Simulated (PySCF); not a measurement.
# Dipole response of Po⁺ (polonium, charge +1)

[Xe] 4f14 5d10 6s2 6p3, high-spin 4S determinant. Computed with PySCF 2.14 in aug-cc-pVQZ-DK3 (10s9p7d4f2g, 118 functions), with the spin-free X2C one-electron Hamiltonian (Gaussian nucleus). Coupled (time-dependent) response in atomic units; α is the mean over directions.

```json
{"method": "M06", "mean α (bohr³)": "26.66", "C₆ (like pair)": "252.0", "S(−4)": "160.1"}
```

S(−4) is the Cauchy moment in α(ω) = α(0) + S(−4) ω² + …

α(iu) at M06:

| u (hartree) | α(iu) (bohr³) |
| --- | --- |
| 0 | 26.66 |
| 0.0500 | 26.27 |
| 0.100 | 25.17 |
| 0.200 | 21.74 |
| 0.300 | 17.99 |
| 0.500 | 12.15 |
| 0.750 | 7.967 |
| 1.00 | 5.687 |
| 1.50 | 3.445 |
| 2.00 | 2.376 |
| 3.00 | 1.354 |
| 5.00 | 0.6081 |

For an ion, C₆ is the dispersion term alone; charge-induced terms of lower order in 1/R come first.

Spin-orbit coupling, which splits the p, d and f shells strongly at this Z, is absent. Spin-orbit coupling is strong in this species (close to jj coupling), so the high-spin LS determinant is a model state, not a physical level.

The PySCF run behind this took 3.3 min of wall time on one thread of Arm Neoverse N1. The host was shared with other jobs. Work shared with other runs, such as the integrals, isn't counted.
